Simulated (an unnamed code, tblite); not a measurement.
Cost and result up the ladder for In(pzH)Cl3 (C3H4Cl3InN2) (13 atoms). Total charge 0; singlet. Geometry: PBE-D4/def2-SVP.

Cartesian coordinates in Å:
```
In -0.938 2.233 0.287
N -0.121 0.109 0.194
C -0.081 -0.958 1.013
C 0.580 -2.025 0.373
C 0.935 -1.528 -0.885
N 0.495 -0.251 -0.945
H -0.527 -0.901 2.013
H 0.776 -3.026 0.770
H 1.462 -1.989 -1.728
H 0.550 0.472 -1.689
Cl -3.274 1.971 0.511
Cl -0.117 2.632 -1.953
Cl 0.261 3.262 2.040
```

The unnamed code on 4 threads of Intel Xeon on a shared host; xTB runs through tblite. Times are rough, summed over both states, and most runs start from the orbitals of an earlier one. PBE0-D4/def2-TZVP serves as the yardstick here, not as an exact answer. The other state is a doublet.

In the def2 sets In takes a core potential; there is no spin–orbit coupling. The xTB rows come from tblite. HOMO above LUMO, or a gap near zero within one spin, warns that the state may not be the lowest or that an electron is smeared out.

Raw xTB energies of ions are shifted by several eV.

```json
{"level": "GFN1-xTB", "functions": "64"}
{"level": "GFN2-xTB", "functions": "60"}
{"level": "PBE-D4/def2-TZVP", "functions": "340", "wall time": "68 s"}
{"level": "PBE0-D4/def2-TZVP", "functions": "340", "wall time": "2.9 min"}
```

Q: Estimate what each level gives for the vertical IE (eV).

A: 
```
            level  vertical IE (eV)  difference from PBE0-D4/def2-TZVP (eV)                                     remarks
         GFN1-xTB             14.30                                    4.07                                           –
         GFN2-xTB             13.90                                    3.67                                           –
 PBE-D4/def2-TZVP              9.57                                   -0.66  gap within one spin near zero (+1 doublet)
PBE0-D4/def2-TZVP             10.22                                    0.00                                           –
```
